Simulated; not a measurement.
## Strength of the C–H bond: C2H3I → C2H2I + H

Species: C2H3I (vinyl iodide) `C=CI`, singlet; C2H2I `[H]/[C]=C\I`, doublet; H atom, doublet. 

Shapes, held fixed at every level: PBE0-D4/def2-TZVP. Programs: an electronic-structure code. The zero-point and thermal change to 298 K, harmonic and unscaled (PBE0-D4/def2-TZVP), is -30.0 kJ/mol.

Problem. Estimate ΔH(298 K) of this reaction.

Solution. B2PLYP/def2-TZVPP gives ΔH(298 K) = +443.6 kJ/mol; the levels span +341.4 to +477.7. The median of the levels is +440.4. Hartree–Fock misses the correlation of the pair that is broken and comes out low. No measured value is set beside it here. Spin contamination: C2H2I (⟨S²⟩ up to 0.98). Open shells run unrestricted unless RO is named. For atoms past krypton def2 sets carry core potentials with scalar relativity. Correlated rows may include outer-core shells of I, which these sets cover unevenly. Core time is wall time times threads, on shared x86 and Arm servers, and rough.

| level | kind | ΔH(298 K) (kJ/mol) | core time (sum over the molecules) |
| --- | --- | --- | --- |
| HF/def2-SVP | Hartree–Fock | +341.4 | – |
| SPW92/def2-TZVPP | LDA | +477.7 | 6.8 s |
| r2SCAN-D4/def2-TZVPP | meta-GGA | +427.0 | 16 s |
| B3LYP-D4/def2-TZVPP | global hybrid | +440.4 | 10 s |
| BHLYP-D4/def2-TZVPP | global hybrid | +441.3 | 10 s |
| PBE0-D4/def2-TZVPP | global hybrid | +436.1 | 8.9 s |
| B2PLYP/def2-TZVPP | double hybrid | +443.6 | 17 s |

Cost: 23 timed runs behind this (inputs of 5 to 11 atoms) needed 1.1 to 40 s of wall time each (median 2.6 s), on 2 to 4 threads of Arm Neoverse V1 or Intel Xeon Platinum 8488C (where recorded). Some hosts were shared with other jobs. The program was a development build.
